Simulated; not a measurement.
Species: Fr. Configuration: [Rn] 7s1. All-electron calculation, scalar-relativistic Kohn-Sham, LB94 model potential, spin-unpolarised, spherical densities, finite nucleus; Fermi nuclear charge, rms radius 5.6951 fm. Program: a radial shooting solver on a logarithmic mesh with Libxc functionals.

Normalised radial functions P(r) = r R(r), r in bohr:

```
   r/bohr * 5s, o 5p (the largest magnitude, 1.29, reaches the edge; | marks zero, & curves that meet)
 0.001296                             o  *
   0.0018                             o   *
 0.002478                             o   *
 0.003413                             |o   *
 0.004738                             |o   *
 0.006524                             | o  *
 0.009057                             |  o *
  0.01247                             |  *o
  0.01731                             *     o
  0.02384                         *   |      o
   0.0331                     *       |       o
  0.04558                     *       |     o
  0.06277                          *  o
  0.08714                      o      |      *
     0.12                  o          |           *
   0.1666                         o   |   *
   0.2294                *            |         o
   0.3185              *              |              o
   0.4386                             o     *
   0.6088        o                    |                          *
   0.8384  o                          |                         *
    1.155            o                |           *
    1.603                        o    |  *
    2.207                            o*
    3.064                             &
     4.22                             &
    5.858                             &
    8.067                             &
     11.2                             &
    15.42                             &
```

5s: eigenvalue -228.77 eV, 4 radial nodes at r = 0.0170, 0.0691, 0.179, 0.409 bohr, <r> = 0.747 bohr, 90 % of the charge inside 1.06 bohr. 5p: eigenvalue -150.02 eV, 3 radial nodes at r = 0.0641, 0.184, 0.441 bohr, <r> = 0.845 bohr, 90 % of the charge inside 1.21 bohr.

Timing: the calculation behind this took 0.87 s (wall time) on one thread (processor not recorded).
